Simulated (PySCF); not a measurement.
A geometry optimisation, step by step.

Compound: Ni(CS)2(CO)2, C4NiO2S2 (singlet state).
Bonds: Ni1–C2, Ni1–C4, Ni1–C6, Ni1–C8, C2–S3, C4–S5, C6–O7, C8–O9.

Computed by this run: PySCF 2.14.0, PBE0-D3(BJ)/def2-SVP geometry optimisation, gas phase; density fitting, grid level 1; the optimiser is geomeTRIC in internal coordinates, started from a GFN2-xTB structure with every atom displaced at random (about 0.03 Å). The frame can shift and turn from step to step; on so coarse a grid that alone can change the energy by a few meV, and forces under 0.02 eV/Å are noise.

Step 0: E = -70912.8094 eV, largest atomic force 8.922 eV/Å
```
atom  x, y, z in Å  |  force x, y, z in eV/Å
Ni1    -0.028   -0.072   -0.045    0.862   1.756   0.278
C2     -0.067   -0.020    1.767    0.045  -0.157  -2.442
S3     -0.006   -0.025    3.277    0.028   0.022   2.025
C4      1.753   -0.007   -0.625   -8.542   0.117   2.575
S5      3.124   -0.057   -1.050    7.571  -0.231  -2.316
C6     -0.916    1.510   -0.663    2.779  -5.060   1.907
O7     -1.374    2.437   -1.032   -2.316   4.484  -1.752
C8     -0.892   -1.450   -0.675   -0.139  -0.514  -0.029
O9     -1.462   -2.387   -0.978   -0.289  -0.416  -0.247
```

Step 1: E = -70913.4000 eV, largest atomic force 2.073 eV/Å
```
atom  x, y, z in Å  |  force x, y, z in eV/Å
Ni1    -0.034   -0.047   -0.041    0.485   1.105   0.028
C2     -0.061   -0.014    1.754    0.000  -0.151  -0.327
S3     -0.006   -0.025    3.293   -0.007   0.033   0.181
C4      1.699   -0.004   -0.612   -1.998  -0.117   0.541
S5      3.146   -0.057   -1.056    1.497  -0.004  -0.430
C6     -0.886    1.504   -0.662    0.663  -1.224   0.388
O7     -1.363    2.453   -1.043   -0.422   0.802  -0.289
C8     -0.899   -1.469   -0.672   -0.366  -0.681  -0.086
O9     -1.462   -2.411   -0.987    0.148   0.237  -0.006
```

Step 2: E = -70913.4625 eV, largest atomic force 0.524 eV/Å
```
atom  x, y, z in Å  |  force x, y, z in eV/Å
Ni1    -0.033   -0.022   -0.038    0.130   0.508   0.009
C2     -0.059   -0.010    1.749   -0.024  -0.095   0.108
S3     -0.010   -0.025    3.292   -0.003   0.026  -0.088
C4      1.666   -0.007   -0.606   -0.231  -0.132   0.032
S5      3.136   -0.060   -1.053    0.215   0.039  -0.049
C6     -0.865    1.493   -0.664    0.037  -0.170   0.011
O7     -1.349    2.447   -1.050   -0.001   0.032   0.004
C8     -0.900   -1.472   -0.664   -0.228  -0.343  -0.013
O9     -1.453   -2.413   -0.991    0.103   0.134  -0.013
```

Step 3: E = -70913.4701 eV, largest atomic force 0.183 eV/Å
```
atom  x, y, z in Å  |  force x, y, z in eV/Å
Ni1    -0.030   -0.007   -0.036    0.049   0.169   0.014
C2     -0.063   -0.009    1.751   -0.006  -0.033   0.086
S3     -0.018   -0.024    3.293   -0.006   0.012  -0.056
C4      1.662   -0.015   -0.607    0.152  -0.084  -0.059
S5      3.140   -0.064   -1.052   -0.113   0.035   0.042
C6     -0.860    1.491   -0.669   -0.066   0.067  -0.053
O7     -1.346    2.444   -1.057    0.050  -0.077   0.036
C8     -0.904   -1.472   -0.656   -0.100  -0.118   0.015
O9     -1.449   -2.413   -0.992    0.039   0.029  -0.025
```

Step 4: E = -70913.4719 eV, largest atomic force 0.146 eV/Å
```
atom  x, y, z in Å  |  force x, y, z in eV/Å
Ni1    -0.029   -0.001   -0.034    0.022   0.020   0.011
C2     -0.066   -0.007    1.754    0.004   0.004   0.013
S3     -0.026   -0.019    3.296   -0.006   0.003  -0.006
C4      1.664   -0.023   -0.606    0.134  -0.036  -0.043
S5      3.143   -0.065   -1.048   -0.125   0.020   0.043
C6     -0.858    1.490   -0.675   -0.035   0.057  -0.032
O7     -1.343    2.443   -1.065    0.027  -0.047   0.018
C8     -0.907   -1.473   -0.651   -0.034  -0.013   0.019
O9     -1.445   -2.414   -0.996    0.013  -0.008  -0.023
```

Step 5: E = -70913.4726 eV, largest atomic force 0.051 eV/Å
```
atom  x, y, z in Å  |  force x, y, z in eV/Å
Ni1    -0.029   -0.001   -0.032   -0.002  -0.041   0.007
C2     -0.070   -0.003    1.757    0.005   0.017  -0.023
S3     -0.035   -0.010    3.298   -0.006   0.000   0.015
C4      1.665   -0.030   -0.602    0.043  -0.006  -0.012
S5      3.144   -0.063   -1.041   -0.048   0.007   0.018
C6     -0.855    1.489   -0.680    0.002   0.009  -0.004
O7     -1.338    2.440   -1.074    0.000  -0.003  -0.003
C8     -0.909   -1.476   -0.649   -0.001   0.027   0.016
O9     -1.441   -2.417   -1.003    0.006  -0.012  -0.015
```

Step 6: E = -70913.4728 eV, largest atomic force 0.057 eV/Å
```
atom  x, y, z in Å  |  force x, y, z in eV/Å
Ni1    -0.029   -0.003   -0.029   -0.018  -0.054   0.001
C2     -0.075    0.002    1.759    0.003   0.015  -0.025
S3     -0.047    0.002    3.301   -0.005   0.000   0.015
C4      1.666   -0.035   -0.596   -0.032   0.008   0.013
S5      3.145   -0.059   -1.030    0.027   0.000  -0.004
C6     -0.852    1.485   -0.685    0.019  -0.018   0.011
O7     -1.332    2.436   -1.083   -0.013   0.019  -0.013
C8     -0.909   -1.479   -0.650    0.017   0.035   0.013
O9     -1.435   -2.419   -1.014    0.002  -0.006  -0.009
```

Step 7: E = -70913.4728 eV, largest atomic force 0.091 eV/Å
```
atom  x, y, z in Å  |  force x, y, z in eV/Å
Ni1    -0.030   -0.008   -0.025   -0.026  -0.042  -0.008
C2     -0.085    0.010    1.763   -0.002   0.005  -0.010
S3     -0.067    0.021    3.305   -0.004   0.002   0.005
C4      1.667   -0.040   -0.584   -0.085   0.016   0.030
S5      3.147   -0.053   -1.011    0.085  -0.007  -0.021
C6     -0.847    1.479   -0.693    0.023  -0.032   0.018
O7     -1.323    2.429   -1.097   -0.018   0.028  -0.018
C8     -0.907   -1.483   -0.652    0.029   0.029   0.007
O9     -1.423   -2.423   -1.031   -0.002   0.000  -0.002
```

Step 8: E = -70913.4729 eV, largest atomic force 0.075 eV/Å
```
atom  x, y, z in Å  |  force x, y, z in eV/Å
Ni1    -0.031   -0.011   -0.023   -0.018  -0.015  -0.011
C2     -0.092    0.013    1.764   -0.004  -0.003   0.005
S3     -0.079    0.031    3.306   -0.004   0.003  -0.004
C4      1.668   -0.041   -0.576   -0.069   0.013   0.026
S5      3.150   -0.050   -0.999    0.072  -0.007  -0.017
C6     -0.845    1.475   -0.696    0.011  -0.019   0.011
O7     -1.320    2.424   -1.104   -0.010   0.014  -0.011
C8     -0.903   -1.485   -0.656    0.024   0.011   0.002
O9     -1.414   -2.425   -1.042   -0.003   0.003   0.000
```

Step 9: E = -70913.4730 eV, largest atomic force under 0.02 eV/Å
```
atom  x, y, z in Å  |  force x, y, z in eV/Å
Ni1    -0.031   -0.012   -0.023   -0.004   0.006  -0.008
C2     -0.095    0.014    1.764   -0.005  -0.005   0.011
S3     -0.084    0.034    3.306   -0.004   0.003  -0.007
C4      1.669   -0.040   -0.573   -0.011   0.006   0.009
S5      3.152   -0.052   -0.994    0.016  -0.004  -0.001
C6     -0.846    1.473   -0.697   -0.003   0.003   0.000
O7     -1.322    2.422   -1.106    0.001  -0.006  -0.001
C8     -0.900   -1.485   -0.658    0.011  -0.006  -0.002
O9     -1.410   -2.424   -1.046   -0.001   0.003  -0.001
```

Q: Summarise the path.

A: The energy falls by 64.03 kJ/mol from step 0 to step 9; nine tenths of that is first reached at step 2. It falls at every step. The largest force goes from 8.922 to under 0.02 eV/Å. Among the bonds C4–S5 changes most, from 1.436 to 1.542 Å; the atoms move by 0.056 Å rms after alignment.

What follows is the cost of the whole optimisation. The run took 4.0 min wall on one thread of an Arm Neoverse N1, shared host, and the process peaked at 0.63 GiB of memory.
